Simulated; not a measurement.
Reaction (redistribution): `[AlH2][NH][SiH2][GeH3]` + `BOC` → `CO[SiH2][GeH3]` + `B[NH][AlH2]`

Calculated with an electronic-structure code (gas phase, PBE0-D4/def2-TZVP geometries, no zero-point term in ΔE). CCSD(T)/CBS is the MP2 limit (def2-TZVPP, def2-QZVPP) plus CCSD(T) − MP2 in def2-TZVPP, frozen cores. DFT in def2-TZVPP. B3LYP here is the variant with VWN-RPA as its local correlation; programs differ in this. For Ge outer-core shells are correlated without core-valence functions, which leaves a few kJ/mol of doubt a bond. Scalar relativity is left out up to krypton. Each species was taken in one conformer, which may not be the lowest.

| level | ΔE (kJ/mol) | difference from CCSD(T)/CBS |
| --- | --- | --- |
| LDA (SPW92) | -4.7 | 3.8 |
| r2SCAN-D4 | -8.8 | -0.3 |
| B97M-V | -9.4 | -0.9 |
| B3LYP-D4 | -9.4 | -0.9 |
| BHLYP-D4 | -11.2 | -2.7 |
| ωB97X-V | -10.1 | -1.6 |
| B2PLYP | -9.6 | -1.1 |
| B3LYP | -10.1 | -1.6 |
| CAM-B3LYP | -10.4 | -1.9 |
| LC-ωPBE | -8.0 | 0.5 |
| RPA@PBE/def2-TZVPP | -8.1 | 0.4 |
| HF/def2-SVP | -6.5 | 2.0 |
| HF/def2-TZVPP | -14.6 | -6.1 |
| SCS-MP2/def2-TZVPP | -9.8 | -1.3 |
| MP2/def2-QZVPP | -9.3 | -0.8 |
| HF/CBS(def2) | -14.4 | -5.9 |
| CCSD(T)/CBS | -8.5 | 0 |

Problem. What do rigid-rotor, harmonic-oscillator terms from PBE0-D4/def2-TZVP frequencies (298.15 K, 1 bar) make of the CCSD(T)/CBS value? (Best estimate.)

Solution. The program gave: ΔZPE = +0.1 kJ/mol, ΔH = -7.9 kJ/mol, ΔS = 8 J/(mol·K), ΔG = -10.2 kJ/mol. Modes under 50 cm⁻¹ make the entropy rough.

Largest T1 diagnostic among the species: 0.014.

In def2-TZVPP, CCSD(T) changes the Hartree–Fock value by +6.2 kJ/mol (the triples alone add +1.3 kJ/mol) and MP2 changes it by +5.3 kJ/mol. At CCSD(T), def2-SVP lies +8.8 kJ/mol from the extrapolated value and def2-TZVPP +0.2 kJ/mol. From BLYP to BHLYP (50 % exact exchange), in def2-TZVPP and without D4, ΔE moves by −4.1 kJ/mol.

CCSD(T)/CBS has its own doubt, a few kJ/mol and more with outer-core shells, so smaller differences from it don't rank the levels.

Wall-clock times of runs on species here (8 to 12 atoms): LC-wPBE/def2-TZVPP single point (4 runs), 0.95 to 3.4 s each; BHLYP-D4/def2-TZVPP single point (4 runs), 0.95 to 4.5 s each; B3LYP-D4/def2-TZVPP single point (4 runs), 1.2 to 6 s each; B97M-V/def2-TZVPP single point (4 runs), 2.9 to 11 s each; PBE0-D4/def2-TZVP relaxation (4 runs), 6 to 44 s each; PBE0-D4/def2-TZVP vibrational analysis (4 runs), 28 s to 3.2 min each. They ran on 2 to 4 threads of various Arm Neoverse and Intel Xeon processors (where recorded). Some hosts were shared, so the times are rough. The program was a development build.
